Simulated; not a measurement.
cis-V(MeOH)2(malonaldehydate)2 (C₈H₁₄O₆V). The state is a quartet with charge 0. Geometry PBE-D4/def2-SVP.

```xyz
29

V     0.014    0.201   -0.054
O     0.398    0.004   -2.197
C     1.110   -1.134   -2.694
H     0.950    0.808   -2.297
H     1.298   -1.033   -3.784
H     0.460   -2.014   -2.521
H     2.064   -1.284   -2.146
O    -0.515   -1.901    0.133
C    -1.779   -2.225    0.737
H     0.208   -2.311    0.650
H    -1.978   -3.314    0.657
H    -2.541   -1.654    0.176
H    -1.813   -1.899    1.797
O     0.619    2.059   -0.430
C    -0.178    3.038   -0.708
C    -1.573    2.976   -0.864
C    -2.340    1.797   -0.730
O    -1.892    0.635   -0.425
H     0.313    4.029   -0.847
H    -2.102    3.908   -1.112
H    -3.440    1.873   -0.899
O     1.884   -0.487    0.206
C     2.448   -0.680    1.349
C     1.873   -0.429    2.611
C     0.577    0.095    2.807
O    -0.285    0.385    1.898
H     3.488   -1.083    1.322
H     2.483   -0.632    3.504
H     0.249    0.272    3.859
```

Single mean-field runs in def2-TZVP are fitted with def2-universal-jkfit.

Q: Estimate the α-spin orbital energies around the gap (eV) with HF/def2-TZVP, PBE-D4/def2-SVP, PBE-D4/def2-TZVP, r2SCAN-D4/def2-TZVP, PBE0-D4/def2-SVP.

A: 
```tsv
orbital	HF/def2-TZVP	PBE-D4/def2-SVP	PBE-D4/def2-TZVP	r2SCAN-D4/def2-TZVP	PBE0-D4/def2-SVP
HOMO−5	-11.23	-5.68	-5.87	-6.13	-7.22
HOMO−4	-9.55	-5.44	-5.63	-5.82	-6.59
HOMO−3	-9.22	-5.27	-5.46	-5.65	-6.39
HOMO−2	-8.71	-3.26	-3.47	-3.60	-4.32
HOMO−1	-8.28	-2.90	-3.10	-3.31	-4.27
HOMO	-8.10	-2.68	-2.87	-3.19	-4.21
LUMO	2.58	-1.72	-1.93	-1.96	-1.01
LUMO+1	2.82	-1.49	-1.71	-1.73	-0.73
LUMO+2	2.94	-0.34	-0.61	-0.02	0.72
LUMO+3	4.18	-0.19	-0.46	0.14	1.67
LUMO+4	4.42	0.30	0.07	0.73	2.17
LUMO+5	4.53	0.80	0.28	0.90	2.23
β HOMO	-8.73	-5.18	-5.36	-5.58	-6.30
β LUMO	2.47	-2.09	-2.32	-2.04	-1.13
```

Time and hardware: 5 timed runs behind this (inputs of 29 atoms) needed 3.9 to 9.5 s of wall time each (median 4.9 s), on one NVIDIA H100 GPU, with 2 threads of AMD EPYC 7R13. For example: PBE0-D4/def2-SVP single point, 3.9 s; PBE-D4/def2-SVP single point, 4.8 s; PBE-D4/def2-TZVP single point, 7 s; r2SCAN-D4/def2-TZVP single point, 9.5 s. The times give a sense of scale, and aren't a controlled comparison. The hosts and some GPUs were shared with other jobs. The program was a development build.
